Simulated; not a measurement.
`CC1=C([SiH3])[Se]1` → `[SiH3]/C=C1\C[Se]1`  (isomerisation)

Computed with an electronic-structure code on PBE0-D4/def2-TZVP structures; ΔE is electronic, products minus reactants. CCSD(T)/CBS adds triple-zeta CCSD(T) − MP2 to the extrapolated MP2 energy (def2 sets, frozen cores). Functionals use def2-TZVPP. For Se outer-core shells are correlated without core-valence functions, which leaves a few kJ/mol of doubt a bond. Scalar relativity is left out up to krypton.

`CC1=C([SiH3])[Se]1`:

Z-matrix (Å, degrees):
```
C
C 1 1.461
H 1 1.093 2 109.9
H 1 1.093 2 109.9 3 -118.0
H 1 1.092 2 110.8 3 121.0
C 2 1.279 1 150.3 3 -121.0
Se 2 1.960 1 135.0 3 59.0
Si 6 1.830 2 159.2 1 0.1
H 8 1.483 6 108.7 2 120.2
H 8 1.486 6 109.2 2 -0.1
H 8 1.483 6 108.8 2 -120.4
```

`[SiH3]/C=C1\C[Se]1`:

```xyz
11

Si   -0.983    0.297    1.449
C    -0.210    1.025   -0.073
C     0.498    0.277   -0.903
C     0.993   -1.053   -1.165
Se    1.492    0.326   -2.507
H    -2.461    0.475    1.430
H    -0.665   -1.153    1.504
H    -0.465    0.959    2.677
H    -0.330    2.080   -0.300
H     0.305   -1.807   -1.534
H     1.827   -1.427   -0.579
```

```
             level  ΔE (kcal/mol)
           ωB97M-V           -8.4
            B2PLYP           -8.0
               PBE          -10.1
            r2SCAN          -10.3
SCS-MP2/def2-TZVPP           -7.7
CCSD(T)/def2-TZVPP           -8.8
     HF/def2-QZVPP           -6.0
    MP2/def2-QZVPP           -7.8
```

Question: What does CCSD(T)/CBS give? (An estimate is asked.)

Answer: Computed: -8.4 kcal/mol. The listed levels differ from it by 0.0, 0.4, -1.7, -1.9, 0.7, -0.4, 2.4, 0.6 kcal/mol.

Largest T1 diagnostic among the species: 0.012.

In def2-TZVPP, CCSD(T) changes the Hartree–Fock value by −2.6 kcal/mol (the triples alone add −0.1 kcal/mol) and MP2 changes it by −1.9 kcal/mol.

CCSD(T)/CBS has its own doubt, a few kJ/mol and more with outer-core shells, so smaller differences from it don't rank the levels.

Wall-clock times of runs on species here (11 atoms): PBE0-D4/def2-TZVPP single point (2 runs), 1.6 to 3.1 s each; wB97M-V/def2-TZVPP single point (2 runs), 5.5 to 9.5 s each; MP2/def2-QZVPP single point (2 runs), 12 to 27 s each; PBE0-D4/def2-TZVP relaxation (2 runs), 12 to 62 s each; CCSD(T)/def2-TZVPP single point (2 runs), 82 s to 2.5 min each. They ran on 4 threads of AMD EPYC 9B45 or Intel Xeon Platinum 8488C. The hosts were shared with other jobs. The program was a development build.
